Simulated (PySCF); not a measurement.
A side-by-side comparison of computed properties.

First species: C5H7FOSi.
SMILES: `FC1[Si@H](CC)C(C=1)=O`

Second species: C3H5F4NSi.
InChI=1S/C3H5F4NSi/c1-2(9(7)8)3(4,5)6/h9H,1,8H2/t9-/m1/s1

Levels: B3LYP/def2-SVPD for dipole moment, HOMO energy, LUMO energy, HOMO–LUMO gap, static isotropic polarisability and electronic spatial extent ⟨r²⟩ about the centre of nuclear charge; TDDFT B3LYP/def2-SVPD for lowest singlet excitation; TDA B3LYP/def2-SVPD for lowest triplet excitation (Tamm–Dancoff); GFN2-xTB for rotational constant A and rotational constant C. Geometries: GFN2-xTB. Each structure is a single optimised conformer of the isolated species, non-relativistic unless stated. Electronic properties by PySCF.

The conformers computed, where there is a choice (atom-mapped SMILES and torsion angles):
- `[CH3:1][CH2:2][Si@@H:3]1[C:4](=[O:5])[CH:6]=[C:7]1[F:8]`: C1–C2–Si3–C4 41°
- `[CH2:1]=[C:2]([Si@@H:3]([NH2:4])[F:5])[C:6]([F:7])([F:8])[F:9]`: C1–C2–Si3–N4 -109°, C1–C2–C6–F7 2°, H–N4–Si3–C2 -51°, H–N4–Si3–C2 163°

| property | column X | column Y |
| --- | --- | --- |
| dipole moment | 1.15 D | 2.82 D |
| HOMO energy | -7.83 eV | -6.54 eV |
| LUMO energy | -1.46 eV | -1.76 eV |
| HOMO–LUMO gap | 6.37 eV | 4.78 eV |
| lowest singlet excitation | 5.44 eV | 3.31 eV |
| lowest triplet excitation (Tamm–Dancoff) | 4.39 eV | 2.84 eV |
| static isotropic polarisability | 70.4 au | 87.2 au |
| electronic spatial extent ⟨r²⟩ about the centre of nuclear charge | 1389 bohr² | 1182 bohr² |
| rotational constant A | 2.281 GHz | 1.766 GHz |
| rotational constant C | 0.813 GHz | 1.062 GHz |

Task: Which column belongs to which species?

Result: Column X is the second species and column Y the first. The first has 15 atoms and 68 electrons, the second 14 and 80.

Task: How does each property change from the first species to the second?

Result: dipole moment -1.67 D; HOMO energy -1.29 eV; LUMO energy +0.30 eV; HOMO–LUMO gap +1.59 eV; lowest singlet excitation +2.13 eV; lowest triplet excitation (Tamm–Dancoff) +1.55 eV; static isotropic polarisability -16.8 au; electronic spatial extent ⟨r²⟩ about the centre of nuclear charge +207 bohr²; rotational constant A +0.515 GHz; rotational constant C -0.249 GHz.

On the first: A dipole of 2.82 D is allowed in C1, and pure rotational transitions are dipole-allowed. The vertical singlet–triplet gap S1 − T1 is 0.47 eV (TDDFT singlet less Tamm–Dancoff triplet; S1: HOMO→LUMO, weight 0.98; T1: HOMO→LUMO, weight 0.93).

On the second: The polarisability is 10.43 Å³ as a volume (1 au = 0.148185 Å³), or 0.88 au for each of the 80 electrons. In wavenumbers S1 is 43900 cm⁻¹ (1 eV = 8065.54 cm⁻¹).

Timing: of two timed runs behind this (TDDFT B3LYP/def2-SVPD; inputs of 14 to 15 atoms), the shorter took 47 s of wall time and the longer 96 s, on one thread of Arm Neoverse N1 or Arm Neoverse V2. The hosts were shared, so the times are rough.
